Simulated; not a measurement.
One geometry of BiC8⁺, several levels of theory.

```yaml
crystal:
  periodic: [false, false, false]
  atoms:
    - {symbol: Bi, position_ang: [3.226892, 0.437455, -0.121296]}
    - {symbol: C, position_ang: [-0.882717, -1.643281, 0.112590]}
    - {symbol: C, position_ang: [1.014800, 0.609355, -0.052110]}
    - {symbol: C, position_ang: [-1.824097, -0.693522, 0.070699]}
    - {symbol: C, position_ang: [-1.654912, 0.590623, -0.003968]}
    - {symbol: C, position_ang: [-0.239845, 1.246674, -0.058948]}
    - {symbol: C, position_ang: [1.335064, -0.763596, 0.019596]}
    - {symbol: C, position_ang: [0.382145, -1.776608, 0.115334]}
    - {symbol: C, position_ang: [-1.357330, 1.992910, -0.081876]}
basis:
  gaussian: {orbitals: def2-TZVP, initial_orbitals: start.molden}
total_charge: 1
correlation: {method: mp2}
scf: {omitted_lower_state_checks: [starts]}
output: {orbitals: {seedname: orbitals}}
```

The file start.molden holds the orbitals of an earlier run on this structure, at another level or in another basis.

```sh
$ dft run in.yaml --threads 4 --pin off --events-out ev --progress --plain --max-ram 4787MiB
```

Shortened log:

```
Functional definition: HF
  name "HF"
  cite "Fock, Z. Phys. 61, 126 (1930) doi:10.1007/BF01340294"
  parent pbe
  exchange = exact_x
  correlation = 0
these checks for a lower state are left out or cut short: starts
2055 factors; integrals over basis functions are off by at most 9.1e-4 eV
mean field evaluation 1: about -14035.1284 eV, gradient 3.2e1 eV
mean field evaluation 2: about -14036.6341 eV, gradient 1.7e0 eV
mean field evaluation 4: about -14037.2273 eV, gradient 1.6e0 eV
mean field evaluation 8: about -14037.2347 eV, gradient 2.6e-4 eV
mean field -14037.23473661 eV, -515.8588617911 hartree, gradient 3.5e-6 eV, S^2 0.000000; 0 other end points of the search recorded, 0 dependent functions left out; unrestricted orbitals would lower it
mean field evaluation 16: about -14038.5732 eV, gradient 3.2e0 eV
unrestricted determinant -14039.70653371 eV, -515.9496986591 hartree, S^2 2.7475
12 core orbitals not correlated: weight in the atoms' cores, before any rotation towards them, 1.000 or more for the frozen orbitals, at most 0.000 for the correlated occupied ones
reference -14037.23473661 eV, -515.8588617911 hartree; 23, 23 occupied and 263, 263 virtual orbitals, 2055 factors
second order -45.19664177 eV of doubles, -0.00000000 eV of singles
Total energy: -14082.43137838 eV, -517.5198077408 hartree
Checks for a lower state left out: starts
```

Run time 23 s (4 threads of Arm Neoverse V2 on a shared host), peak host memory 1.3 GiB.

The first input with `hamiltonian: {xc: pbe0, dispersion: d4}` and without the key `correlation` (abridged; 7 s):

```
Functional definition: PBE0
mean field -14110.00549405 eV, -518.5331378011 hartree, gradient 1.6e-5 eV, S^2 0.000000
Total energy: -14110.35717240 eV, -518.5460617422 hartree
Checks for a lower state left out: starts
```

First input, but with `gaussian: {orbitals: def2-SVP, initial_orbitals: start.molden}`, `correlation: {method: ccsd_t}` (abridged; 63 s):

```
Functional definition: HF
mean field evaluation 16: about -14015.9167 eV, gradient 3.2e1 eV
mean field evaluation 32: about -14019.5935 eV, gradient 8.3e0 eV
mean field evaluation 64: about -14020.9230 eV, gradient 2.4e1 eV
mean field evaluation 96: about -14024.8766 eV, gradient 1.6e0 eV
mean field -14027.72127166 eV, -515.5092484026 hartree, gradient 3.1e-6 eV, S^2 0.000000; 1 other end points of the search recorded, 0 dependent functions left out; unrestricted orbitals would lower it
mean field evaluation 128: about -14028.6389 eV, gradient 2.5e0 eV
mean field evaluation 160: about -14027.7212 eV, gradient 1.7e-2 eV
mean field evaluation 192: about -14028.9465 eV, gradient 2.2e0 eV
determinant -14027.72127166 eV, -515.5092484026 hartree, with singles and doubles -14058.67677448 eV, -516.6468421487 hartree
determinant -14024.52417243 eV, -515.3917571731 hartree, with singles and doubles -14055.85548549 eV, -516.5431616906 hartree
unrestricted determinant -14030.16808625 eV, -515.5991671803 hartree, S^2 2.7233
12 core orbitals not correlated: weight in the atoms' cores, before any rotation towards them, 1.000 or more for the frozen orbitals, at most 0.000 for the correlated occupied ones
second order -31.46081321 eV of doubles, -0.00000000 eV of singles
cycle   1  -30.95683039 eV  change   -1.3e-3 eV  update   1.1e-2
cycle   2  -30.95758401 eV  change   -7.5e-4 eV  update   6.8e-3
cycle   3  -30.95133099 eV  change    6.3e-3 eV  update   6.6e-3
cycle   4  -30.96314933 eV  change   -1.2e-2 eV  update   2.2e-3
cycle   5  -30.97282351 eV  change   -9.7e-3 eV  update   1.7e-3
cycle   6  -30.97050268 eV  change    2.3e-3 eV  update   1.2e-3
cycle   7  -30.96905048 eV  change    1.5e-3 eV  update   8.1e-4
cycle   8  -30.96933176 eV  change   -2.8e-4 eV  update   3.8e-4
cycle   9  -30.96904381 eV  change    2.9e-4 eV  update   2.0e-4
cycle  10  -30.96892544 eV  change    1.2e-4 eV  update   1.1e-4
cycle  11  -30.96912741 eV  change   -2.0e-4 eV  update   6.4e-5
cycle  12  -30.96905367 eV  change    7.4e-5 eV  update   3.9e-5
cycle  13  -30.96906847 eV  change   -1.5e-5 eV  update   1.6e-5
perturbative correction -2.46041385 eV, -0.0904185411 hartree
Total energy: -14061.15075398 eV, -516.7377592186 hartree
Checks for a lower state left out: starts
```

Geometry: PBE-D4/def2-SVP.

In the def2 sets Bi takes a core potential; there is no spin–orbit coupling. Correlated methods freeze 12 core orbitals; core or outer-core shells of Bi are correlated, in sets that lack core-valence functions. At MP2/def2-TZVP, CCSD(T)/def2-SVP the restricted singlet (for correlated methods, its reference) is unstable: a solution with broken spin symmetry lies lower. The restricted singlet is unstable towards broken spin symmetry at other levels; at PBE0-D4/def2-TZVP this wasn't settled. At CCSD(T)/def2-SVP T1 of the charge 1 singlet is large (up to 0.032), so the single-reference result is doubtful. Another isomer (singlet) lies 1.33 eV lower at PBE0-D4/def2-TZVP; other spin states weren't run for this one.
